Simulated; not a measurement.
Results of a calculation; reference values are marked as such.
Species: Ca3+. Configuration: [Ne] 3s2 3p5 (the NIST ground configuration).

Level of theory: Dirac Kohn-Sham, RPBE, spin-unpolarised, spherical densities, point nucleus; open shells fill j = l - 1/2 first (a radial shooting solver on a logarithmic mesh with Libxc functionals).

Energy parts (hartree):
total: -677.95517
kinetic: 683.37018
electron-nucleus: -1589.70995
Hartree: 263.61508
exchange-correlation: -35.23048

Orbitals (lengths in bohr, moments of r in powers of bohr; <r^-3> diverges for s and p1/2):
1s1/2: occ. 2; eigenvalue (hartree) -146.4901; <r^2> 0.007938; <r^4> 0.0001624; small-component weight 5.11e-03
2s1/2: occ. 2; eigenvalue (hartree) -16.54008; <r^2> 0.1566; <r^4> 0.04352; small-component weight 8.59e-04
2p1/2: occ. 2; eigenvalue (hartree) -13.70056; <r^2> 0.1312; <r^4> 0.03590; small-component weight 8.37e-04
2p3/2: occ. 4; eigenvalue (hartree) -13.56479; <r^2> 0.1331; <r^4> 0.03686; <r^-3> 184.6; small-component weight 8.29e-04
3s1/2: occ. 2; eigenvalue (hartree) -2.91658; <r^2> 1.448; <r^4> 3.321; small-component weight 1.75e-04
3p1/2: occ. 2; eigenvalue (hartree) -2.20195; <r^2> 1.685; <r^4> 4.764; small-component weight 1.51e-04
3p3/2: occ. 3; eigenvalue (hartree) -2.18642; <r^2> 1.703; <r^4> 4.863; <r^-3> 21.27; small-component weight 1.50e-04

The highest occupied level is 3p3/2 at -59.495 eV. For comparison, the ionisation energy in NIST's Atomic Spectra Database is 67.273 eV (semi-empirical). In exact Kohn-Sham theory the highest level is minus the ionisation energy, but local and semilocal functionals leave it too shallow, through self-interaction and a potential that decays too fast; potentials with the right tail come closer. Summed over all electrons, <r^2> = 12.50 bohr^2, which gives a Langevin (diamagnetic) susceptibility term of -9.9 x 10^-6 cm^3/mol. The density falls to 0.001 e/bohr^3 at r = 2.81 bohr.

Beside tabulated values, note that spin-unpolarised runs miss the spin-polarisation part of the exchange energy of open shells.

The calculation behind this needed 0.09 s of wall time on one thread (processor not recorded).
